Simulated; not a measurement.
Cu(AsMe3)Me (C₄H₁₂AsCu). Charge 0, multiplicity 1. Geometry PBE-D4/def2-SVP; atoms count from 1.

```csv
atom,x (Å),y (Å),z (Å)
Cu1,-1.162,-1.075,0.975
As2,0.281,0.260,-0.235
C3,0.190,0.153,-2.196
C4,0.148,2.206,0.017
C5,2.210,0.000,0.043
H6,0.926,0.835,-2.664
H7,-0.832,0.424,-2.526
H8,0.395,-0.889,-2.511
H9,-0.875,2.536,-0.249
H10,0.328,2.445,1.083
H11,0.887,2.737,-0.615
H12,2.448,0.177,1.109
H13,2.473,-1.045,-0.208
H14,2.797,0.694,-0.590
C15,-2.362,-2.187,1.981
H16,-2.334,-1.941,3.066
H17,-2.103,-3.264,1.879
H18,-3.414,-2.065,1.641
```

(1) Estimate the Mulliken populations from the PBE0/def2-TZVP orbitals of the program.

(2) And the Mayer bond orders between heavy atoms (over 0.3)?

## Answers

(1) 
| atom | charge (e) | d electrons |
| --- | --- | --- |
| Cu1 | -0.21 | 9.78 |
| As2 | 0.56 | – |
| C3 | -0.47 | – |
| C4 | -0.47 | – |
| C5 | -0.47 | – |
| H6 | 0.14 | – |
| H7 | 0.16 | – |
| H8 | 0.16 | – |
| H9 | 0.16 | – |
| H10 | 0.16 | – |
| H11 | 0.14 | – |
| H12 | 0.16 | – |
| H13 | 0.16 | – |
| H14 | 0.14 | – |
| C15 | -0.63 | – |
| H16 | 0.11 | – |
| H17 | 0.11 | – |
| H18 | 0.11 | – |
Mulliken values depend strongly on the basis.

(2) Cu1–As2 0.76 (2.31 Å); Cu1–C15 0.87 (1.92 Å); As2–C3 0.97 (1.97 Å); As2–C4 0.97 (1.97 Å); As2–C5 0.97 (1.97 Å).
